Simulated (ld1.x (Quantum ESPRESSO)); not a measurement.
## Building the ultrasoft potential for holmium (PBE, scalar-relativistic).

- Element: holmium
- Generator: ld1.x (Quantum ESPRESSO) 7.5
- Type: ultrasoft
- Functional: PBE
- Relativity: scalar-relativistic
- Frozen core: [Kr] 4d10
- Valence charge: 21
- Reference configuration: 4f11 5s2 5p6 5d0 6s2 6p0
- Partial waves: 5s (bound): rcut 1.80, rcutus 2.20 bohr; 6s (bound): rcut 1.80, rcutus 2.20 bohr; 5p (bound): rcut 2.00, rcutus 2.60 bohr; 6p (bound, empty): rcut 2.00, rcutus 2.60 bohr; 5d (bound, empty): rcut 1.95, rcutus 2.50 bohr; 5d channel at 2.55 Ry: rcut 1.95, rcutus 2.50 bohr; 4f (bound): rcut 1.00, rcutus 1.10 bohr; 4f channel at 1.45 Ry: rcut 1.00, rcutus 1.10 bohr
- Local potential: all-electron potential smoothed inside 0.85 bohr (lloc = -1)
- Core correction: none
- Augmentation charge: PSQ, radius 1.10 bohr

(1) Does the generator finish with these settings?

## Answers

(1) No. ld1.x (Quantum ESPRESSO) 7.5 stopped with "find_q: problem finding q": no Bessel wave vectors were found that match the logarithmic derivative at the chosen radius.

Timing: the calculation behind this lasted 0.2 s of wall time on one thread (processor not recorded).
